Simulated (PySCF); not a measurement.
**Computed structure and properties of [Tl(Cp)]2+**

System: [Tl(Cp)]2+ (singlet); start: template (C5v). Method: PySCF 2.14.0, RKS PBE0, Tl def2-SVP with ECP60, C def2-SVP, H def2-SVP; non-relativistic Hamiltonian with scalar-relativistic core potentials where named; density fitting; no spin-orbit coupling.

Input of the relaxation:

```python
mol = gto.M(atom='''
Tl    -0.00000    -0.00000    -0.48617
C      1.21000    -0.00000     1.52833
C      0.37391     1.15078     1.52833
C     -0.97891     0.71122     1.52833
C     -0.97891    -0.71122     1.52833
C      0.37391    -1.15078     1.52833
H      2.29997    -0.00001     1.57833
H      0.71074     2.18740     1.57833
H     -1.86071     1.35189     1.57833
H     -1.86072    -1.35188     1.57833
H      0.71072    -2.18740     1.57833''',
    basis={'Tl': 'def2-SVP', 'C': 'def2-SVP', 'H': 'def2-SVP'},
    ecp={'Tl': 'def2-SVP'},
    charge=2, spin=0)
mf = dft.RKS(mol, xc='PBE0')
mf.grids.atom_grid = (50, 194)
mf = mf.density_fit()  # fitting sets: Tl def2-universal-JKFIT, C def2-universal-JKFIT, H def2-universal-JKFIT
mf.conv_tol = 1e-08; mf.max_cycle = 55
mf.kernel(dm0)  # dm0: converged density of the start geometry
# quasi-Newton relaxation in Cartesian coordinates to a largest gradient under 0.00045 Eh/bohr, steps kept in the point group
```

Run from Python with OMP_NUM_THREADS=2; the lines above give its settings. Where DIIS fails, smearing, a level shift and second-order steps follow.
It took 33 s on 2 threads of Arm Neoverse V1 (shared host), from the converged density of the start.

Course of the relaxation:

| step | energy above end (eV) | largest force component within the symmetry (eV/Å) |
| --- | --- | --- |
| 0 | 0.2212 | 2.113 |
| 1 | 0.0162 | 0.711 |
| 2 | 0.0049 | 0.428 |
| 3 | 0.0005 | 0.112 |
| 4 | 0.0000 | 0.013 |
| 5 | 0.0000 | 0.001 |

Relaxed geometry (C5v):

```xyz
11

Tl    0.0000    0.0000   -0.5302
C     1.2467    0.0000    1.5229
C     0.3853    1.1857    1.5229
C    -1.0086    0.7328    1.5229
C    -1.0086   -0.7328    1.5229
C     0.3852   -1.1857    1.5229
H     2.3399    0.0000    1.5926
H     0.7231    2.2254    1.5926
H    -1.8930    1.3754    1.5926
H    -1.8930   -1.3754    1.5926
H     0.7231   -2.2254    1.5926
```

| contact | Å |
| --- | --- |
| Tl1–C2 (Cp) | 2.402 |

On the finer grid (75, 302):

| Item | Value |
| --- | --- |
| HOMO | -18.00 eV |
| LUMO | -17.60 eV |
| Dipole about the centre of mass | 3.37 D |
| Set of Mulliken populations of Tl1 outside the core potential | s 3.11, p 6.79, d 10.04 |
| D3(BJ) dispersion energy (not in the energies) | -0.253 eV |

```csv
atom,Mulliken (e),Löwdin (e),spin (e)
Tl1,1.06,1.07,0.00
C2,0.00,0.08,0.00
C3,0.00,0.08,0.00
C4,0.00,0.08,0.00
C5,0.00,0.08,0.00
C6,0.00,0.08,0.00
H7,0.19,0.11,0.00
H8,0.19,0.11,0.00
H9,0.19,0.11,0.00
H10,0.19,0.11,0.00
H11,0.19,0.11,0.00
```

The gap is small, and the closed shell wasn't tested for a lower spin-broken solution.

No frequency check is given for this geometry.

Taking off one Cp (charge -1, singlet; the rest: singlet) in vacuum, both parts rigid, costs 32.01 eV; the small basis without counterpoise inflates it. Most of it is the attraction of opposite charges; other ways to part are cheaper, and one spin state was tried for the rest.

Rigid scan of Cp along the line from its metal:

(distance to the ring centre (Å), energy (eV)): (1.79, 1.058), (1.89, 0.358), (1.99, 0.000)

One start shape was tried, so this needn't be the lowest isomer.
